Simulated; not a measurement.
Total energies of Tc(SMe)(CO)5 (C₆H₃O₅STc) from the program at PBE0-D4/def2-TZVP, gas phase (1 Eh = 27.2114 eV = 2625.5 kJ/mol). The reference geometry is relaxed at r2SCAN-D4/def2-SVP.

```
atom   x (Å)   y (Å)   z (Å)
 Tc1  -0.204   0.097   0.872
  S2  -0.790   0.701  -1.515
  C3   0.425  -0.144  -2.581
  H4   1.456   0.204  -2.409
  H5   0.151   0.109  -3.616
  H6   0.391  -1.240  -2.480
  C7   0.184  -0.350   2.718
  O8   0.424  -0.625   3.812
  C9  -2.183   0.010   1.124
 O10  -3.321  -0.033   1.232
 C11   1.715   0.251   0.377
 O12   2.811   0.356   0.061
 C13  -0.259   2.071   1.156
 O14  -0.299   3.209   1.260
 C15  -0.233  -1.781   0.216
 O16  -0.268  -2.836  -0.228
```

```csv
state,geometry,energy (Eh)
charge 0 singlet,reference,-1085.20644
charge 1 doublet,reference,-1084.92397
charge -1 doublet,reference,-1085.23016
charge 0 triplet,relaxed at r2SCAN-D4/def2-SVP,-1085.12186
free Tc atom (sextet),–,-80.69592
free S atom (triplet),–,-397.97371
free C atom (triplet),–,-37.80537
free H atom (doublet),–,-0.50104
free O atom (triplet),–,-75.01860
```

In the def2 sets Tc takes a core potential; there is no spin–orbit coupling.

Work out the vertical ionisation energy to the doublet.

E(charge 1 doublet) − E(charge 0 singlet) = -1084.92397 − (-1085.20644) = 0.28247 Eh = 7.69 eV. For comparison, −ε of the highest occupied level is 6.00 eV at this level, 1.69 eV less.

Work out the vertical electron affinity, to the doublet.

E(charge 0 singlet) − E(charge -1 doublet) = -1085.20644 − (-1085.23016) = 0.02372 Eh = 0.65 eV. The basis lacks diffuse functions, which makes affinities too small.

Give the fundamental gap IE − EA, the Mulliken electronegativity (IE + EA)/2 and the hardness (IE − EA)/2.

From the values in Eh: IE − EA = 0.28247 − 0.02372 = 0.25875 Eh = 7.04 eV; (IE + EA)/2 = 4.17 eV; (IE − EA)/2 = 3.52 eV. The HOMO–LUMO gap of the same run is 3.87 eV, 3.17 eV smaller than the fundamental gap.

Which of the charge 0 states is lowest, and how far above it are the others?

The singlet. triplet: -1085.12186 − (-1085.20644) = 0.08458 Eh = 222.1 kJ/mol. A quintet, which d6 allows, wasn't run and may lie lower.

What is the binding energy per atom against free atoms?

Atoms: 1 × (-80.69592) + 1 × (-397.97371) + 6 × (-37.80537) + 3 × (-0.50104) + 5 × (-75.01860) = -1082.09797 Eh. Binding: -1082.09797 − (-1085.20644) = 3.10847 Eh = 84.59 eV, or 5.29 eV for each of 16 atoms (no zero-point energy, no counterpoise term).

At PBE0-D4/def2-TZVP the highest occupied level of the charge -1 doublet lies above zero (up to 0.90 eV). By energy differences its removal costs 0.65 eV (vertical, to the charge 0 singlet, at PBE0-D4/def2-TZVP); self-interaction error and the lack of diffuse functions both raise the level.

Run times: 4 timed runs behind this (PBE0-D4/def2-TZVP single point; inputs of 16 atoms) took 23 to 48 s of wall time each, on 6 threads of Intel Xeon at 2.7 GHz. Launch command: `dft run in.yaml --threads 6 --pin off --events-out ev --progress --plain --max-ram 7833MiB`. The hosts were shared, so the times are rough. The program was a development build.
